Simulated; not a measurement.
# Errors in the atomisation enthalpy at 298 K

10 molecules without hydrogen; the atomisation enthalpy at 298 K in kJ/mol, computed less measured. Shapes, held fixed at every level: PBE0-D4/def2-TZVP. Thermal terms are harmonic and unscaled (PBE0-D4/def2-TZVP); the spin-orbit lowering of the free atoms is taken from their spectra. Programs: an electronic-structure code. Measured values: Active Thermochemical Tables, NIST-JANAF tables.

Levels: A = r2SCAN0-D4/def2-TZVPP; B = wB97X-V/def2-TZVPP; C = MP2/def2-SVP.

| molecule | from tabulated heats | A | B | C |
| --- | --- | --- | --- | --- |
| ICl (iodine monochloride) | 211 | -29 | -17 | -73 |
| SF2 (sulfur difluoride) | 732 | -65 | +2 | -112 |
| AlClF2 (SMILES [F][Al]([F])[Cl]) | 1609 | -47 | -13 | -32 |
| BCl2F (dichlorofluoroborane) | 1537 | -11 | +1 | +12 |
| BI3 (SMILES IB(I)I) | 819 | +36 | +25 | +23 |
| SO3 (SMILES O=S(=O)=O) | 1420 | -97 | -14 | -239 |
| CBr2Cl2 (dibromodichloromethane) | 1180 | -44 | -17 | -78 |
| CBr2F2 (dibromodifluoromethane) | 1484 | -51 | -3 | -42 |
| CBr3F (tribromofluoromethane) | 1264 | -50 | -15 | -62 |
| SO2F2 (SMILES O=S(=O)(F)F) | 1693 | -91 | -3 | -270 |

(1) Sum up the errors.

## Answers

(1) 
```tsv
level	kind	mean error	mean absolute error	worst case
r2SCAN0-D4/def2-TZVPP	global hybrid	-44.9	52.1	SO3
wB97X-V/def2-TZVPP	range-separated hybrid	-5.4	11.0	BI3
MP2/def2-SVP	perturbation theory	-87.3	94.3	SO2F2
```

On this set wB97X-V/def2-TZVPP has the smallest mean absolute error and MP2/def2-SVP the largest. r2SCAN0-D4/def2-TZVPP is too low in 9 of 10; MP2/def2-SVP is too low in 8 of 10. The heats of SF2 (sulfur difluoride), AlClF2 (SMILES [F][Al]([F])[Cl]), SO2F2 (sulfuryl fluoride) come from older tables and can be uncertain by 10 kJ/mol or more. The molecules' own spin-orbit lowering is left out, so errors for iodides read a little too negative. Heats of the atoms come from ATcT where it has them, that of boron, 570 kJ/mol, from recent work. The levels differ in basis as well as in method. The tabulated values of BCl2F, BI3 are in doubt (older tables, estimates, or at odds with other calculations) and kept here. Over the 8 molecules whose values aren't doubted the mean absolute errors are A 59.2; B 10.5; C 113.5. Correlated wave functions converge slowly with the basis. For atoms past krypton def2 sets carry core potentials with scalar relativity. Relativity is left out for Br. Outer-core shells of Br, I are correlated, in sets that cover them unevenly. The set is small.

Cost: 40 timed runs behind this (inputs of 2 to 5 atoms) took 0.3 s to 2 min of wall time each (median 3.2 s), on 2 to 4 threads of various AMD EPYC, Arm Neoverse and Intel Xeon processors (where recorded). Among them: r2SCAN0-D4/def2-TZVPP single point (10 runs), 0.75 to 6.5 s each; wB97X-V/def2-TZVPP single point (10 runs), 0.95 to 8.5 s each; PBE0-D4/def2-TZVP vibrational analysis (10 runs), 2.9 s to 2 min each. Launch command of the longest: `dft run in.yaml --threads 4 --pin off --events-out ev --progress --plain --max-ram 10444MiB`. The times give a sense of scale, and aren't a controlled comparison. Some hosts were shared, and the program was a development build.
